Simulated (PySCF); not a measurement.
Isomers of CH6AsB. Computed with PBE0-D3(BJ)/def2-SVP geometry optimisation, gas phase (PySCF). One conformer each; no zero-point energy, no entropy. No frequencies were run at this level. Point groups hold within 0.08 Å.

Problem. Rank from lowest to highest electronic energy at this level (kcal/mol).
A. `[CH3:1][BH:2][AsH2:3]` with C1–B2–As3–H -40° and -138°
B. `[BH2:1][CH2:2][AsH2:3]` with H–B1–C2–As3 88° and -89°, B1–C2–As3–H -48° and 45°
C. `[BH2:1][AsH:2][CH3:3]` with H–B1–As2–C3 150° and -40°

Solution. A (0.0), B (8.7), C (12.0).

| SMILES | E (Eh) | E rel (kcal/mol) | dipole (D) | point group | A, B, C (MHz) |
| --- | --- | --- | --- | --- | --- |
| CB[AsH2] | -2301.74471 | 0.0 | 1.16 | – | 30224, 3273, 3076 |
| BC[AsH2] | -2301.73081 | 8.7 | 1.01 | Cs | 19519, 4666, 4156 |
| B[AsH]C | -2301.72563 | 12.0 | 1.27 | – | 13293, 6215, 4557 |

Problem. How do the relative energies change in single points at PBE0/pcSseg-1 (no added dispersion term) on the same geometries?

Solution. 
```tsv
SMILES	PBE0-D3(BJ)/def2-SVP (kcal/mol)	PBE0/pcSseg-1 (kcal/mol)	shift
CB[AsH2]	0.0	0.0	0.0
BC[AsH2]	8.7	8.9	+0.2
B[AsH]C	12.0	11.3	-0.7
```

Each column counts from its own lowest isomer. The order is unchanged; the largest shift is 0.7 kcal/mol.

Wall-clock times with 9 atoms in the input: PBE0/pcSseg-1 NMR shielding (3 runs), 5.8 to 6.7 s each; PBE0-D3(BJ)/def2-SVP geometry optimisation (3 runs), 12 to 26 s each. They ran on one thread (processor not recorded). This isn't a like-for-like benchmark.
